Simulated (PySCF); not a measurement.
Ge(F)(OH)(NH2)2 (FGeH5N2O), SMILES [NH2][Ge]([NH2])([OH])[F]. Atoms are numbered in the order given.

```xyz
10

N     -1.2124    -1.2909    -0.3996
Ge     0.0031    -0.0067     0.0153
N      1.4834    -0.5849     0.8849
O     -0.6692     1.2460     1.0628
F      0.3681     0.7240    -1.5359
H     -1.3418    -1.4445    -1.3969
H     -1.0844    -2.1776     0.0819
H      2.2196    -0.9594     0.2905
H      1.8759     0.1090     1.5189
H     -1.6237     1.3341     0.9385
```
Charge 0, spin multiplicity 1.

Coordinates come from a B3LYP-D3(BJ)/def2-SVP optimisation. The structure was generated by enumeration, and PubChem lists no compound with its InChIKey, so it may never have been made. The values are those of a single conformer.

All values below come from PBE/def2-TZVP run with PySCF.

ESP charges are fitted to the potential on shells at 1.4 to 2.0 van der Waals radii. Atomic charges (e):

```
atom  ESP fit  meta-Löwdin    IAO
----  -------  -----------  -----
N1      -1.01        -0.71  -0.82
Ge2      1.13         1.30   1.43
N3      -0.96        -0.70  -0.81
O4      -0.67        -0.71  -0.75
F5      -0.40        -0.51  -0.52
H6       0.38         0.24   0.28
H7       0.39         0.24   0.28
H8       0.35         0.24   0.27
H9       0.39         0.25   0.28
H10      0.41         0.35   0.37
```
